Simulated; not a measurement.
Reactions of `F[SiH2][S][GeH3]`.

Program: an electronic-structure code. Geometries: PBE0-D4/def2-TZVP. ΔE: electronic, gas phase. CBS: MP2 limit from def2 TZ/QZ plus the TZ coupled-cluster correction, frozen cores. This one scheme is used for every species. DFT in def2-TZVPP. def2 core potentials past Kr. For Br, Ga, Ge, In, Te outer-core shells are correlated without core-valence functions, which leaves a few kJ/mol of doubt a bond. Scalar relativity is left out up to krypton. Each species was taken in one conformer, which may not be the lowest.

| reaction | r2SCAN-D4 (eV) | CCSD(T)/CBS(def2) (eV) |
| --- | --- | --- |
| `F[SiH2][S][GeH3]` + `O[Si](O)(F)N[SiH2]Cl` → `O[Si](O)(F)N[SiH2]F` + `Cl[SiH2][S][GeH3]` | 0.02 | -0.01 |
| `F[SiH2][S][GeH3]` + `C=C[SiH2]O` → `C=C[SiH2]O[SiH2]F` + `[SH][GeH3]` | -0.57 | -0.61 |
| `F[SiH2][S][GeH3]` + `CB(N)[SiH2]O` → `N[SiH2][S][GeH3]` + `CB(F)[SiH2]O` | 0.83 | 0.85 |
| `F[SiH2][S][GeH3]` + `N[SiH2][CH2][AlH2]` → `[AlH2][CH2][GeH3]` + `N[SiH2]S[SiH2]F` | -0.06 | -0.08 |
| `F[SiH2][S][GeH3]` + `[CH3][In]([CH3])[OH]` → `O[SiH2][S][GeH3]` + `[CH3][In]([CH3])[F]` | -0.06 | 0.01 |
| `F[SiH2][S][GeH3]` + `C[O][AlH][Br]` → `[SiH3][S][GeH3]` + `C[O][Al]([F])[Br]` | -0.36 | -0.37 |
| `F[SiH2][S][GeH3]` + NH₃ → `N[SiH2][S][GeH3]` + H–F | 0.91 | 0.86 |
| `F[SiH2][S][GeH3]` + `O[CH2][GaH2]` → `F[SiH2][GaH2]` + `OC[S][GeH3]` | 0.75 | 0.83 |
| `F[SiH2][S][GeH3]` + `[SiH3][TeH]` → `[GeH3][TeH]` + `F[SiH2]S[SiH3]` | -0.17 | -0.15 |
| `F[SiH2][S][GeH3]` + `[AlH2][SH]` → `F[SiH2][S][AlH2]` + `[SH][GeH3]` | 0.02 | 0.02 |

Largest T1 diagnostic: 0.014, for `[CH3][In]([CH3])[OH]`.

Wall-clock times of runs on species here (2 to 13 atoms): PBE0-D4/def2-TZVPP single point (29 runs), 0.15 to 12 s each on 2 to 4 threads, plus one NVIDIA H100 GPU for 3 of the runs; PBE0-D4/def2-TZVP vibrational analysis (23 runs), 1.2 s to 8.5 min each on 2 to 4 threads, plus one NVIDIA H100 GPU for one of the runs. They ran on various AMD EPYC, Arm Neoverse and Intel Xeon processors (where recorded). Some hosts and some GPUs were shared with other jobs. The program was a development build.
